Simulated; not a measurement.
Input (CCSD(T)/def2-QZVPPD):
A basis named .json is the Basis Set Exchange file of that set.

Input:
```yaml
crystal:
  periodic: [false, false, false]
  atoms:
    - {symbol: Ca, position_ang: [-0.00000000, -0.00000000, -0.64726545]}
    - {symbol: O, position_ang: [0.00000000, 0.00000000, 1.33220972]}
    - {symbol: H, position_ang: [0.00000000, 0.00000000, 2.28763111]}
basis:
  gaussian:
    orbitals: def2-QZVPPD.json
total_charge: -1
magnetization: {spin_polarized: false}
correlation: {method: ccsd_t, electrons: outside_noble_gas}
```

End of the output:

```
integrals: 0.50 GiB planned
1038 factors; integrals over basis functions are off by at most 1.4e-3 eV
mean field: 0.50 GiB planned
mean field evaluation 1: about -20470.2724 eV, gradient 1.4e1 eV
mean field evaluation 2: about -20470.2773 eV, gradient 1.4e1 eV
mean field evaluation 4: about -20470.9835 eV, gradient 2.2e0 eV
mean field evaluation 8: about -20471.0123 eV, gradient 8.6e-4 eV
mean field evaluation 16: about -20470.9800 eV, gradient 2.2e0 eV
mean field evaluation 32: about -20468.1980 eV, gradient 1.5e-3 eV
mean field evaluation 64: about -20468.1980 eV, gradient 5.5e-3 eV
mean field -20471.01233532 eV, -752.2958275725 hartree, gradient 3.8e-6 eV, S^2 0.000000; 1 other end points of the search recorded, 0 dependent functions left out; unrestricted orbitals would lower it
mean field evaluation 96: about -20471.1587 eV, gradient 8.9e-2 eV
determinant -20471.01233532 eV, -752.2958275725 hartree, with singles and doubles -20479.84873305 eV, -752.6205591997 hartree
determinant -20468.19800970 eV, -752.1924030137 hartree, with singles and doubles -20476.93015868 eV, -752.5133035695 hartree
10 core orbitals not correlated
reference -20471.01233532 eV, -752.2958275725 hartree; 5, 5 occupied and 154, 154 virtual orbitals, 1038 factors
second order -8.56340231 eV of doubles, -0.00000000 eV of singles
coupled cluster: 0.88 GiB planned
cycle   1  -8.67160104 eV  change   -6.5e-1 eV  update   3.9e-2
cycle   2  -8.71317318 eV  change   -4.2e-2 eV  update   1.2e-2
cycle   3  -8.71188232 eV  change    1.3e-3 eV  update   6.9e-3
cycle   4  -8.71362271 eV  change   -1.7e-3 eV  update   2.8e-3
cycle   5  -8.71481604 eV  change   -1.2e-3 eV  update   1.1e-3
cycle   6  -8.71471244 eV  change    1.0e-4 eV  update   4.4e-4
cycle   7  -8.71468037 eV  change    3.2e-5 eV  update   2.0e-4
cycle   8  -8.71471958 eV  change   -3.9e-5 eV  update   8.4e-5
cycle   9  -8.71471657 eV  change    3.0e-6 eV  update   3.3e-5
cycle  10  -8.71469675 eV  change    2.0e-5 eV  update   1.5e-5
cycle  11  -8.71469602 eV  change    7.3e-7 eV  update   6.3e-6
coupled cluster: 0.89 GiB planned
perturbative correction -0.34046860 eV, -0.0125119901 hartree
Total energy: -20480.06749994 eV, -752.6285987344 hartree
```

This state (charge -1, singlet) is run at the relaxed geometry of the species with charge 0 and multiplicity 2.
